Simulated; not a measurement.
A set of 12 reactions (isomerisation), with CCSD(T)/CBS values in kJ/mol:

| reaction | ΔE |
| --- | --- |
| `N[SiH2]C(N)[SiH3]` → `C[Si](N)(N)[SiH3]` | -159.7 |
| `C[SiH](O)[SiH2]O` → `O[SiH2]C(O)[SiH3]` | 195.9 |
| `C#[C][GeH2][CH3]` → `C[C]1=[CH][GeH2]1` | 68.4 |
| `C=C(C)C=O` → `C1=COCC1` | 22.3 |
| `C=N[SiH](C)[SiH3]` → `N=CC[SiH2][SiH3]` | 55.6 |
| `C[SiH](F)B[SiH3]` → `B[Si](C)(F)[SiH3]` | -5.7 |
| `CC1(O)C=NC1` → `CCN=C=CO` | 43.2 |
| `NCNCO` → `CNC(N)O` | -20.5 |
| `C[As](C)[SiH3]` → `CC[AsH][SiH3]` | 17.5 |
| `C=C(O)CO` → `C=COCO` | 34.8 |
| `C[BH][GeH2][F]` → `C[B](F)[GeH3]` | -92.4 |
| `c1ccc2c(c1)CC2` → `C=Cc1ccccc1` | -49.4 |

Calculated with an electronic-structure code (gas phase, PBE0-D4/def2-TZVP geometries, no zero-point term in ΔE). CCSD(T)/CBS adds triple-zeta CCSD(T) − MP2 to the extrapolated MP2 energy (def2 sets, frozen cores). DFT in def2-TZVPP. B3LYP here is the variant with VWN-RPA as its local correlation; programs differ in this. For As, Ge outer-core shells are correlated without core-valence functions, which leaves a few kJ/mol of doubt a bond. Scalar relativity is left out up to krypton. Each species was taken in one conformer, which may not be the lowest.

(1) Give the mean, mean absolute and largest difference (level minus CCSD(T)/CBS, kJ/mol) for: PBE-D4, PBE0-D4, ωB97X-V, ωB97M-V, B2PLYP, PBE, r2SCAN, PBE0, B3LYP, MP2/def2-TZVPP, CCSD/def2-TZVPP, MP2/def2-QZVPP, SCS-MP2/def2-QZVPP, HF/CBS(def2). (Best estimate.)

The largest T1 diagnostic in the set is 0.014, for `C=C(C)C=O` (customary mark 0.02).

CCSD(T)/CBS is a level of theory with its own doubt, and the functionals carry their triple-zeta basis error, so these figures describe this set and don't rank the functionals.

Answers

(1) The program gave:
```
             level  mean  mean absolute  largest
            PBE-D4  -4.8            7.3    -27.8
           PBE0-D4  -3.4            6.5    -24.8
           ωB97X-V  -0.1            4.4     15.8
           ωB97M-V  -0.3            2.9      8.1
            B2PLYP  -0.8            4.8    -24.0
               PBE  -5.0            7.3    -28.8
            r2SCAN  -3.9            5.1    -23.5
              PBE0  -3.6            6.7    -23.9
             B3LYP  -3.1            6.5    -38.7
    MP2/def2-TZVPP   2.6            2.8     10.2
   CCSD/def2-TZVPP   1.1            2.1     11.5
    MP2/def2-QZVPP   2.3            2.6      9.3
SCS-MP2/def2-QZVPP   2.9            3.4     11.4
      HF/CBS(def2)   1.7           10.2     28.4
```

Wall times of runs on species here (10 to 16 atoms): PBE-D4/def2-TZVPP single point (24 runs), 1.1 to 6.5 s each on 2 to 4 threads, plus one NVIDIA H100 GPU for 4 of the runs; wB97X-V/def2-TZVPP single point (24 runs), 2.9 to 18 s each on 2 to 4 threads, plus one NVIDIA H100 GPU for 4 of the runs; MP2/def2-QZVPP single point (24 runs), 5.5 to 60 s each on 2 to 4 threads, plus one NVIDIA H100 GPU for 4 of the runs; CCSD(T)/def2-TZVPP single point (24 runs), 6.5 s to 22 min each on 2 to 4 threads, plus one NVIDIA H100 GPU for 4 of the runs. They ran on various AMD EPYC, Arm Neoverse and Intel Xeon processors (where recorded). Some hosts and some GPUs were shared, and the program was a development build.
